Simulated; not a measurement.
Valence configurations of Pa II (all share [Rn]). Calculated with a radial shooting solver on a logarithmic mesh with Libxc functionals: scalar-relativistic Kohn-Sham, r2SCAN, spin-polarised, spherical densities, finite nucleus; open shells are filled with parallel spins first (spin-orbit coupling, left out, can overturn this in heavy ions); meta-GGA in the generalised Kohn-Sham scheme; Fermi nuclear charge, rms radius 5.6995 fm. Energies are relative to 5f2 7s2; eigenvalues in eV for spin up.

[
 {"valence": "5f2 6d1 7s1", "E (eV)": "-0.009", "moment (Bohr magnetons)": "4", "e(5f)": "-8.548", "e(6d)": "-8.330", "e(7p)": "-", "e(7s)": "-9.789"},
 {"valence": "5f2 7s2", "E (eV)": "0.000", "moment (Bohr magnetons)": "2", "e(5f)": "-9.843", "e(6d)": "-", "e(7p)": "-", "e(7s)": "-9.880"},
 {"valence": "5f3 7s1", "E (eV)": "0.425", "moment (Bohr magnetons)": "4", "e(5f)": "-6.079", "e(6d)": "-", "e(7p)": "-", "e(7s)": "-9.043"},
 {"valence": "5f2 6d1.5 7s0.5", "E (eV)": "0.674", "moment (Bohr magnetons)": "4", "e(5f)": "-7.942", "e(6d)": "-7.927", "e(7p)": "-", "e(7s)": "-9.221"},
 {"valence": "5f2 7s1.5 7p0.5", "E (eV)": "1.758", "moment (Bohr magnetons)": "3", "e(5f)": "-10.489", "e(6d)": "-", "e(7p)": "-6.332", "e(7s)": "-10.564"},
 {"valence": "5f1 6d1 7s2", "E (eV)": "1.959", "moment (Bohr magnetons)": "2", "e(5f)": "-12.806", "e(6d)": "-10.077", "e(7p)": "-", "e(7s)": "-10.616"},
 {"valence": "5f3 6d1", "E (eV)": "2.088", "moment (Bohr magnetons)": "4", "e(5f)": "-5.108", "e(6d)": "-6.516", "e(7p)": "-", "e(7s)": "-"},
 {"valence": "5f1.5 7s2 7p0.5", "E (eV)": "2.598", "moment (Bohr magnetons)": "2", "e(5f)": "-12.630", "e(6d)": "-", "e(7p)": "-6.554", "e(7s)": "-10.957"},
 {"valence": "5f2 6d1 7p1", "E (eV)": "4.080", "moment (Bohr magnetons)": "4", "e(5f)": "-9.814", "e(6d)": "-9.136", "e(7p)": "-6.258", "e(7s)": "-"},
 {"valence": "5f2 7s0.5 7p1.5", "E (eV)": "5.039", "moment (Bohr magnetons)": "4", "e(5f)": "-11.602", "e(6d)": "-", "e(7p)": "-7.109", "e(7s)": "-11.270"}
]

NIST lists [Rn] 5f2 7s2 as the ground configuration; this level of theory puts 5f2 6d1 7s1 lower, by 0.009 eV. The energies are those of spherical high-spin densities, not of single terms.

Time and hardware: 10 timed runs behind this took 0.28 to 0.32 s of wall time each (median 0.3 s), on one thread (processor not recorded).
